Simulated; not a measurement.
Relaxation of a periodic cell of 35 atoms, SiH4CO (contents 5 SiH4 + 5 CO, density as packed 0.67 g/cm³ with natural masses), to a largest force component of 0.3 eV/Å in at most 15 steps.

Method: DFT PBE, scalar-relativistic, plane waves, PAW. Settings: accuracy low, cutoff 420 eV, k mesh 1x1x1, fermi-dirac smearing 0.02 eV, no spin polarisation.

```xyz
35
Lattice="9.0856 0.0000 0.0000 0.0000 9.0856 0.0000 0.0000 0.0000 9.0856" Properties=species:S:1:pos:R:3
Si 4.868 2.643 6.967
H 3.527 2.914 6.395
H 5.680 1.884 5.986
H 5.542 3.927 7.279
H 4.723 1.847 8.210
Si 8.033 8.518 2.172
H 7.632 8.921 3.542
H 7.894 7.048 2.029
H 7.161 9.195 1.182
H 9.444 8.906 1.936
Si 1.010 4.763 0.745
H 1.795 5.570 1.711
H 0.103 3.852 1.483
H 0.210 5.666 -0.117
H 1.934 3.965 -0.097
Si 1.500 9.054 5.959
H 0.836 10.199 6.629
H 1.634 7.931 6.917
H 0.684 8.620 4.799
H 2.844 9.468 5.490
Si 5.340 7.469 5.115
H 5.209 8.524 6.149
H 4.197 6.530 5.219
H 5.345 8.093 3.770
H 6.608 6.729 5.322
O 1.089 2.471 3.998
C 1.383 3.332 3.294
O 4.719 6.642 0.551
C 4.219 7.673 0.437
O 4.414 1.556 1.611
C 5.420 1.316 2.115
O 1.307 1.751 0.396
C 2.131 1.329 -0.286
O 0.516 6.012 3.643
C -0.019 5.207 4.267
```

**Question.** Where does it end, and by what steps?

**Answer.** The run ended unconverged. The force dipped under the threshold on the way, but the program's further checks kept it going. Limits of this set-up: coarse k mesh, low accuracy level. After 14 steps the energy has fallen by 1.342 eV; C31 moved furthest, 1.98 Å.

| step | energy less start (eV) | largest force component (eV/Å) | accepted |
| --- | --- | --- | --- |
| 0 | 0.0000 | 1.661 | yes |
| 1 | -0.4620 | 1.600 | yes |
| 2 | -0.6336 | 1.396 | yes |
| 3 | -0.7936 | 1.911 | yes |
| 4 | -0.9840 | 0.909 | yes |
| 5 | -1.0839 | 0.658 | yes |
| 6 | -1.1292 | 1.282 | yes |
| 7 | -1.1854 | 1.025 | yes |
| 8 | -1.2305 | 0.536 | yes |
| 9 | -1.2325 | 2.058 | yes |
| 10 | -1.2903 | 0.569 | yes |
| 11 | -1.3206 | 0.197 | yes |
| 12 | -1.2885 | 1.936 | no |
| 13 | -1.3314 | 0.420 | yes |
| 14 | -1.3419 | 0.366 | yes |

```xyz
35
Lattice="9.0856 0.0000 0.0000 0.0000 9.0856 0.0000 0.0000 0.0000 9.0856" Properties=species:S:1:pos:R:3
Si 5.417 2.963 6.938
H 3.990 3.168 6.548
H 6.163 2.364 5.792
H 6.026 4.275 7.299
H 5.484 2.043 8.111
Si 7.858 8.393 1.977
H 7.384 9.134 3.183
H 7.528 6.944 2.127
H 7.178 8.934 0.762
H 9.334 8.556 1.839
Si 0.606 5.107 0.192
H 1.370 5.772 1.289
H -0.242 4.022 0.767
H -0.260 6.116 -0.487
H 1.566 4.527 -0.795
Si 1.234 8.885 5.992
H 0.491 10.050 6.556
H 1.286 7.786 6.999
H 0.531 8.394 4.771
H 2.619 9.300 5.629
Si 4.898 7.184 5.113
H 5.265 8.102 6.235
H 3.682 6.400 5.483
H 4.622 7.980 3.881
H 6.027 6.242 4.850
O 1.551 2.511 3.758
C 2.315 3.280 3.406
O 4.682 5.978 0.485
C 4.370 7.035 0.766
O 5.324 2.445 2.173
C 6.139 3.087 2.634
O 2.305 1.455 0.709
C 2.634 0.916 -0.238
O -0.104 5.314 4.529
C -0.342 4.862 5.544
```

The run took 38 s on 1 thread of AMD EPYC 9R14 (Zen 4) (shared host), peak memory 0.63 GiB.
